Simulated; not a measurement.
The numbers below are computed, except where a source is named.
Species: Sg V. Configuration: [Rn] 5f14 6d1 7p1 (not the ground configuration). Code: a radial shooting solver on a logarithmic mesh with Libxc functionals. Model: Dirac Kohn-Sham, LDA (Slater exchange, VWN5 correlation), spin-unpolarised, spherical densities, point nucleus; open shells fill j = l - 1/2 first.

Normalised radial functions P(r) = r R(r) (large component), r in bohr:

```
   r/bohr * 6p3/2 (the largest magnitude, 0.954, reaches the edge; | marks zero)
 0.000473                             *
0.0007584                             *
 0.001216                             *
 0.001949                             *
 0.003125                             *
  0.00501                             |*
 0.008032                             | *
  0.01288                             |   *
  0.02064                             |    *
   0.0331                             |    *
  0.05306                             *
  0.08575                      *      |
   0.1375                           * |
   0.2204                             |          *
   0.3533                         *   |
   0.5665                *            |
   0.9082                             |                 *
    1.456                             |                          *
    2.334                             |         *
    3.742                             |*
    5.999                             *
    9.618                             *
```

6p3/2: eigenvalue -77.780 eV, 4 radial nodes at r = 0.0521, 0.145, 0.325, 0.710 bohr, <r> = 1.40 bohr, 90 % of the charge inside 2.00 bohr.

The run behind this took 0.26 s of wall time on one thread (processor not recorded).
